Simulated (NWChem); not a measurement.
|  | SMILES | formula | geometry optimised at |
|---|---|---|---|
| A | [NH2][Al]([NH2])[NH2] | AlN3H6 | PBE0/def2-SVP |
| B | C[SiH2]CO | C2H8OSi | PBE0/def2-SVP |
| C | [SiH2](CC#N)N | C2H6N2Si | PBE0/def2-SVP |
| D | [SiH3]S | SiH4S | PBE0-D3(BJ)/def2-TZVP |

Question: Rank by vertical ionisation energy (ΔSCF), lowest first, as NWChem gives it at B3LYP/6-31G*. Flexible species stand in one conformer each, which need not be the lowest.

Answer: A (8.37 eV), C (9.58 eV), D (9.83 eV), B (10.26 eV)
